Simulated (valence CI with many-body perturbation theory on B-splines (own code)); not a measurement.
Sensitivity of CI+MBPT for Rn LV

Calculated by valence CI with perturbative core correlation (CI+MBPT): four valence electrons over a frozen Dirac-Fock core [Ar] 3d10, a basis of 6 s, 6 p, 5 d, 3 f, 1 g functions for each j, with the one-electron correlation potential Σ1, the two-electron term Σ2, the three-electron term Σ3, Breit, model QED; selected CI, second order for the rest, scaled by the run's own slope (own B-spline code, finite nucleus).

No measured spectrum was set against this ion. As an estimate, large intervals hold to a few tenths of a per cent, small ones and those within an open d or f shell to about a per cent.

The reference run has the lowest level (4s^2 4p1/2^2) J=0 and an ionisation energy of 3435.00 eV. Its largest variational space holds 9696 state functions.

Levels are named by their leading jj configuration (3d3/2^4 stands for four electrons in 3d with j = 3/2), which in mixed levels can hold well under half, so a name can repeat and another be missing.

Changed runs:
A. size limit of the variational space 10000 → 1500; Breit term on → off
B. correlating orbitals by l 3 3 3 2 1 → 6 2 3 0 2
C. cutoff of virtual states (hartree) 14792 → 22440
D. scale of Σ1 1 → 0 (bad on purpose)

Excitation energies of the reference run in cm⁻¹, and shifts in cm⁻¹:

```csv
Level,Reference,A,B,C,D
(4s^2 4p1/2 4p3/2) J=1,1696270,+19312,-121,+11,-3152
(4s^2 4p1/2 4p3/2) J=2,1739060,+19977,+78,+11,-3155
(4s 4p1/2^2 4p3/2) J=2,2734900,+4548,-34,+8.5,-1861
(4s 4p1/2^2 4p3/2) J=1,2880950,+4706,+293,+8.9,-1833
(4s^2 4p1/2 4d3/2) J=2,3277130,+23785,+93,+19,-576
(4s^2 4p1/2 4d3/2) J=1,3466830,+22415,+501,+19,-685
(4s^2 4p3/2^2) J=2,3468220,+38643,+40,+21,-6302
(4s^2 4p3/2^2) J=0,3560450,+37849,+363,+21,-6312
(4s^2 4p1/2 4d5/2) J=2,3734840,+29850,+203,+20,-1871
(4s^2 4p1/2 4d5/2) J=3,3744190,+31162,+318,+20,-1862
(4s 4p1/2^2 4d3/2) J=1,4327780,+7349,+304,+17,+705
(4s 4p1/2^2 4d3/2) J=2,4366270,+8054,+399,+17,+675
Ionisation energy (eV),3435.00,+5.23,-0.07,+0.0025,-2.07
```

Cost: 4 timed runs behind this took 22 to 27 s of wall time each, on one thread of Arm Neoverse V1. The hosts were shared with other jobs.
